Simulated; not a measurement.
Mg I, configuration [Ne] 3s2.

Calculated with a radial shooting solver on a logarithmic mesh with Libxc functionals: Dirac Kohn-Sham, Wu-Cohen GGA, spin-unpolarised, spherical densities, finite nucleus; Fermi nuclear charge, rms radius 3.057 fm.

Energy parts (hartree):
total: -200.08327
kinetic: 200.37261
electron-nucleus: -480.24960
Hartree: 95.93063
exchange-correlation: -16.13691

Orbitals (lengths in bohr, moments of r in powers of bohr):
| orbital | occ. | eigenvalue (hartree) | <r^4> | <r> | <r^2> | small-component weight |
|---|---|---|---|---|---|---|
| 1s1/2 | 2 | -46.24765 | 0.001379 | 0.1307 | 0.02304 | 1.79e-03 |
| 2s1/2 | 2 | -2.92801 | 0.6612 | 0.6980 | 0.5869 | 2.30e-04 |
| 2p1/2 | 2 | -1.72158 | 0.8846 | 0.6875 | 0.6079 | 2.08e-04 |
| 2p3/2 | 4 | -1.71095 | 0.8960 | 0.6898 | 0.6119 | 2.07e-04 |
| 3s1/2 | 2 | -0.17201 | 239.4 | 3.149 | 11.62 | 1.73e-05 |
| 3p1/2 | 0 | -0.04794 | 1267 | 4.553 | 25.12 | 9.05e-06 |
| 3p3/2 | 0 | -0.04769 | 1278 | 4.563 | 25.23 | 9.02e-06 |

The highest occupied level is 3s1/2 at -4.681 eV. The density falls to 0.001 e/bohr^3 at r = 4.52 bohr. Summed over all electrons, <r^2> = 28.13 bohr^2, which gives a Langevin (diamagnetic) susceptibility term of -22.3 x 10^-6 cm^3/mol. For comparison, the ionisation energy in NIST's Atomic Spectra Database is 7.646 eV (measured). In exact Kohn-Sham theory the highest level is minus the ionisation energy, but local and semilocal functionals leave it too shallow, through self-interaction and a potential that decays too fast; potentials with the right tail come closer.

The run behind this took 0.1 s of wall time on one thread (processor not recorded).
